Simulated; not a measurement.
Cost and result for the atomization energy of C2HFZn, SMILES `C#[C][Zn][F]` (5 atoms, 4 bonds).

```xyz
5

C    -1.499   -0.047   -0.550
C    -0.366   -0.011   -0.134
Zn    1.366    0.042    0.501
F     2.999    0.093    1.100
H    -2.500   -0.078   -0.917
```

Charge 0, multiplicity 1. For Zn the d shell is correlated and the shells below it are frozen. Scalar relativity is left out up to krypton. The geometry is a stationary point of PBE0-D4/def2-TZVP. Program: an electronic-structure code. All runs use 2 threads of an Arm Neoverse V1 on a shared host. Times are those of one run each, without the atoms' runs, and a repeat can differ threefold. Electronic energies, without spin–orbit coupling; frozen cores. CCSD(T)/CBS adds CCSD(T) − MP2 in def2-TZVPP to the MP2 limit, and its time is that of the two runs behind it. T1 = 0.017. With those shells the extrapolation isn't a true limit. HSE06 is the plane-wave form, built on full-range PBE exchange.

CCSD(T)/CBS is a level of theory with its own doubt, some kJ/mol a heavy atom from the limit and from the frozen cores, so smaller differences don't rank the functionals.

```
                             level  functions  wall time
            LDA (SPW92)/def2-TZVPP        171      1.1 s
              revPBE-D4/def2-TZVPP        171      1.8 s
                  CCSD(T)/def2-SVP         78      2.3 s
               HSE06-D4/def2-TZVPP        171        3 s
           CAM-B3LYP-D4/def2-TZVPP        171        3 s
r2SCAN-D4/def2-TZVPP (with forces)        171      4.3 s
             r2SCANh-D4/def2-TZVPP        171      4.6 s
               PBE-QIDH/def2-TZVPP        171      4.7 s
                ωB97X-V/def2-TZVPP        171      7.5 s
  ωB97M-V/def2-TZVPP (with forces)        171       11 s
                    MP2/def2-QZVPP        301       12 s
                CCSD(T)/def2-TZVPP        171       52 s
                 CCSD(T)/CBS(def2)          –       64 s
```

(1) What atomization energy does each give, and how far from CCSD(T)/CBS? (Estimate.)

## Answers

(1) The calculation gave: 
```csv
level,atomization (kJ/mol),difference from CCSD(T)/CBS,per bond
LDA (SPW92)/def2-TZVPP,2214.2,320.6,80.1
revPBE-D4/def2-TZVPP,1889.5,-4.1,-1.0
CCSD(T)/def2-SVP,1786.6,-107.0,-26.8
HSE06-D4/def2-TZVPP,1897.3,3.7,0.9
CAM-B3LYP-D4/def2-TZVPP,1889.6,-4.0,-1.0
r2SCAN-D4/def2-TZVPP (with forces),1908.3,14.7,3.7
r2SCANh-D4/def2-TZVPP,1883.7,-9.9,-2.5
PBE-QIDH/def2-TZVPP,1896.5,2.9,0.7
ωB97X-V/def2-TZVPP,1894.1,0.5,0.1
ωB97M-V/def2-TZVPP (with forces),1892.2,-1.4,-0.3
MP2/def2-QZVPP,1977.1,83.5,20.9
CCSD(T)/def2-TZVPP,1839.6,-54.0,-13.5
CCSD(T)/CBS(def2),1893.6,0.0,0.0
```

From r2SCAN to r2SCAN0 (25 % exact exchange), in def2-TZVPP and without D4, the atomization energy moves by −59.8 kJ/mol: exact exchange takes away binding that semilocal exchange gives to molecules. At CCSD(T), def2-SVP lies −107.0 kJ/mol from the extrapolated value and def2-TZVPP −54.0 kJ/mol: correlation converges slowly with the basis, and small sets miss more of it in the bonded molecule than in its fragments. Leaving LDA and LC-ωPBE aside and taking each functional with its dispersion term where it has one, the values, not all of them listed here, spread over 180.6 kJ/mol, from BHLYP-D4 to PBE-D4. LDA lies +261.6 kJ/mol from PBE without D4, its usual overbinding.
